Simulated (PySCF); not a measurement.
Ge(F)2(Br)(OH) (BrF2GeHO), SMILES [OH][Ge]([F])([F])[Br]. Heavy atoms are numbered as in [OH:1][Ge:2]([F:3])([F:4])[Br:5]. Hydrogens are named by the atom that carries them.

Geometry optimised at r2SCAN-D4/def2-SVP. Other conformers were not sampled.

Calculation: PBE/def2-TZVP run with PySCF.

ESP charges are fitted to the potential on shells at 1.4 to 2.0 van der Waals radii. Atomic charges (e), one atom of each kind:

```json
[
 {"atom": "O1 (OH)", "Löwdin": "-0.17", "meta-Löwdin": "-0.68", "ESP fit": "-0.56", "IAO": "-0.71", "Mulliken": "-0.46"},
 {"atom": "Ge2", "Löwdin": "-0.04", "meta-Löwdin": "1.41", "ESP fit": "0.54", "IAO": "(withheld)", "Mulliken": "0.93"},
 {"atom": "F3", "Löwdin": "-0.09", "meta-Löwdin": "-0.46", "ESP fit": "-0.22", "IAO": "(withheld)", "Mulliken": "-0.30"},
 {"atom": "Br5", "Löwdin": "0.21", "meta-Löwdin": "-0.17", "ESP fit": "0.01", "IAO": "-0.16", "Mulliken": "-0.20"},
 {"atom": "H on O1", "Löwdin": "0.18", "meta-Löwdin": "0.36", "ESP fit": "0.45", "IAO": "(withheld)", "Mulliken": "0.32"}
]
```

Q: What belongs in the gaps? (The exact figures need the calculation; the answer reports its results.)

A: 
- Ge2, IAO: 1.46
- F3, IAO: -0.48
- H on O1, IAO: 0.38
